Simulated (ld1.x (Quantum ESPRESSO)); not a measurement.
# Pseudopotential generation for niobium: PAW, revPBE, scalar-relativistic.

| Quantity | Value |
| --- | --- |
| Element | niobium |
| Generator | ld1.x (Quantum ESPRESSO) 7.5 |
| Type | PAW |
| Functional | revPBE |
| Relativity | scalar-relativistic |
| Frozen core | [Kr] |
| Valence charge | 5 |
| Reference configuration | 4d4 5s0.5 5p0.5 |
| Partial waves | 5s (bound): rcut 2.35, rcutus 2.55 bohr; 5s channel at 0.1 Ry: rcut 2.35, rcutus 2.55 bohr; 5p (bound): rcut 4.05, rcutus 4.45 bohr; 5p channel at 3.45 Ry: rcut 4.05, rcutus 4.45 bohr; 4d (bound): rcut 1.65, rcutus 2.20 bohr; 4d channel at 0.8 Ry: rcut 1.65, rcutus 2.20 bohr |
| Local potential | all-electron potential smoothed inside 3.10 bohr (lloc = -2) |
| Core correction | Bessel-smoothed model core, default radius (core density twice the valence density) |
| Augmentation charge | BESSEL, radius 1.25 bohr |

All-electron outer shells of the reference configuration (revPBE, scalar-relativistic, ld1.x):

| shell | level (eV) | outermost node (bohr) | outermost maximum (bohr) |
| --- | --- | --- | --- |
| 4s | -58.99 | 0.53 | 1.04 |
| 4p | -35.14 | 0.54 | 1.12 |
| 5s | -4.33 | 1.41 | 3.08 |
| 4d | -3.58 | 0.55 | 1.49 |
| 5p | -1.40 | 1.62 | 4.21 |

Problem. Is a potential produced?

Solution. No. ld1.x (Quantum ESPRESSO) 7.5 stopped with "run_pseudo: Errors in PS-KS equation": the pseudo-atom solver did not find the valence states with the expected number of nodes, which is the usual sign of a ghost state. Before that it printed "Warning: n=1, l=0 expected 0 nodes, found 1".

The calculation behind this lasted 0.62 s of wall time on one thread (processor not recorded).
